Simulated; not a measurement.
Two members of one family (Series GaH2X), computed with an electronic-structure code in the gas phase. The two geometries come from different levels. Binding counts from free atoms in the multiplicity of their measured ground term, without zero-point energy. A dash marks a value that wasn't run or was left out as unsound. The structures are stationary points that may keep the symmetry of their start. Remarks come from the PBE and PBE0 runs and from stability tests at other levels; not every state was tested. HOMO above LUMO (over both spins in singlets and doublets, within one spin in higher multiplets; at PBE or PBE0), or a gap under 0.15 eV within one spin, warns that the state may not be the lowest or that an electron is smeared out.

First: GaH2(NH2) (singlet, charge 0, r2SCAN-D4/def2-TZVP geometry).

| atom | x (Å) | y (Å) | z (Å) |
| --- | --- | --- | --- |
| Ga1 | 0.4649 | -0.5846 | -0.4358 |
| H2 | 1.8975 | -0.8651 | 0.0978 |
| H3 | -0.2259 | -1.2381 | -1.6649 |
| N4 | -0.5094 | 0.6415 | 0.4772 |
| H5 | -1.4498 | 0.9094 | 0.2362 |
| H6 | -0.1773 | 1.1368 | 1.2894 |

```json
{"level": "r2SCAN-D4/def2-TZVP", "HOMO (eV)": "-6.33", "LUMO (eV)": "-1.18", "gap (eV)": "5.15", "vertical IE (eV)": "9.71", "vertical triplet (eV)": "4.74", "binding per atom (eV)": "2.84"}
{"level": "PBE0-D4/def2-TZVP", "HOMO (eV)": "-7.38", "LUMO (eV)": "-0.71", "gap (eV)": "6.67", "vertical IE (eV)": "9.72", "vertical triplet (eV)": "4.89", "binding per atom (eV)": "2.81"}
{"level": "BHLYP-D4/def2-TZVP", "HOMO (eV)": "-8.63", "LUMO (eV)": "0.00", "gap (eV)": "8.62", "vertical IE (eV)": "–", "vertical triplet (eV)": "–", "binding per atom (eV)": "2.77"}
{"level": "CAM-B3LYP-D4/def2-TZVP", "HOMO (eV)": "-8.82", "LUMO (eV)": "0.16", "gap (eV)": "8.98", "vertical IE (eV)": "–", "vertical triplet (eV)": "–", "binding per atom (eV)": "2.87"}
{"level": "LC-ωPBE/def2-TZVP", "HOMO (eV)": "-10.25", "LUMO (eV)": "1.32", "gap (eV)": "11.57", "vertical IE (eV)": "–", "vertical triplet (eV)": "–", "binding per atom (eV)": "2.84"}
```

Remarks: gap within one spin near zero at PBE or PBE0 (+1 doublet), gap within one spin near zero at PBE or PBE0 (triplet).

Second: GaH2(NCS) (singlet, charge 0, PBE0-D4/def2-SVP geometry).

```xyz
6

Ga    0.195   -1.226    0.570
H     1.682   -1.673    0.649
H    -1.103   -1.946    1.029
N    -0.072    0.428   -0.195
C    -0.240    1.500   -0.696
S    -0.463    2.917   -1.357
```

Q: Estimate the same table for the second.

A: 
```tsv
level	HOMO (eV)	LUMO (eV)	gap (eV)	vertical IE (eV)	vertical triplet (eV)	binding per atom (eV)
r2SCAN-D4/def2-TZVP	-6.27	-2.74	3.53	9.11	3.54	3.60
PBE0-D4/def2-TZVP	-7.12	-2.24	4.88	9.18	3.74	3.58
BHLYP-D4/def2-TZVP	-8.06	-1.50	6.56	–	–	3.37
CAM-B3LYP-D4/def2-TZVP	-8.32	-1.38	6.94	–	–	3.55
LC-ωPBE/def2-TZVP	-9.61	-0.24	9.37	–	–	3.53
```

Wall time of the runs with 6 atoms in the input: LC-wPBE/def2-TZVP single point (2 runs), 0.6 to 1.1 s each; BHLYP-D4/def2-TZVP single point (2 runs), 0.55 to 1.2 s each; CAM-B3LYP-D4/def2-TZVP single point (2 runs), 0.8 to 1.4 s each; PBE0-D4/def2-TZVP single point (6 runs), 0.7 to 5.5 s each; r2SCAN-D4/def2-TZVP single point (6 runs), 1 to 5.5 s each; PBE0-D4/def2-SVP relaxation, 5 s; r2SCAN-D4/def2-TZVP relaxation, 5.5 s. They ran on 4 threads of Arm Neoverse V2 or Intel Xeon Platinum 8488C. Launch command: `dft run in.yaml --threads 4 --pin off --events-out ev --progress --plain --max-ram 3916MiB`. This isn't a like-for-like benchmark. The hosts were shared, and the program was a development build.
